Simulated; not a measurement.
**Which method gave which barrier?**

Saddle point of C₂H₈OSi, closed shell (C₂H₈OSi (CCO[SiH3]) → SiH₄O ([OH][SiH3]) + C₂H₄ (C=C); bonds formed: O2–H5; bonds broken: O2–C3, C4–H5), PBE0-D4/def2-TZVP structure:

Si1  (0.325, 0.815, 1.796)
O2  (0.761, 0.179, 0.348)
C3  (-0.258, -1.095, -0.744)
C4  (-0.287, -0.229, -1.843)
H5  (0.362, 0.449, -0.881)
H6  (-1.153, 1.040, 1.860)
H7  (1.001, 2.122, 2.020)
H8  (0.681, -0.107, 2.911)
H9  (0.492, -1.869, -0.650)
H10  (-1.109, -1.180, -0.077)
H11  (0.396, -0.408, -2.665)
H12  (-1.212, 0.284, -2.076)
(Å)

Basis: def2-TZVPP, with def2-QZVPP for the basis limit; cores frozen in the correlated methods. B3LYP uses VWN-RPA correlation. Extrapolation: Hartree–Fock as exp(−7.88 √X), correlation as X^−2.97. Four methods, as single points on the PBE0-D4 structures, gave these electronic barriers from the start structure: 58.32, 65.06, 73.72, 84.16 kcal/mol.

Question: The methods were, in alphabetical order, B3LYP-D4, BHLYP-D4, BLYP-D4, HF. Which gave which? (A judgement: the text doesn't fix the answer.)

Answer: The calculation gives: BLYP-D4 58.32; B3LYP-D4 65.06; BHLYP-D4 73.72; HF 84.16 kcal/mol. For comparison, CCSD(T) at an estimated basis limit (MP2 extrapolated from triple and quadruple zeta, plus CCSD(T) − MP2 in triple zeta) gives 68.82 kcal/mol.

T1 diagnostic: at most 0.020.

Labels in which every atom is bracketed show which atoms are joined, not bond orders.

For scale, one of the runs: CCSD(T)/def2-TZVPP, 247 basis functions, launched by `dft run in.yaml --threads 4 --pin off --events-out ev --progress --plain --max-ram 9574MiB`. Hardware: 4 CPU threads of an Arm Neoverse V1, shared host. Wall time 2.1 min; peak host memory 5.1 GiB.
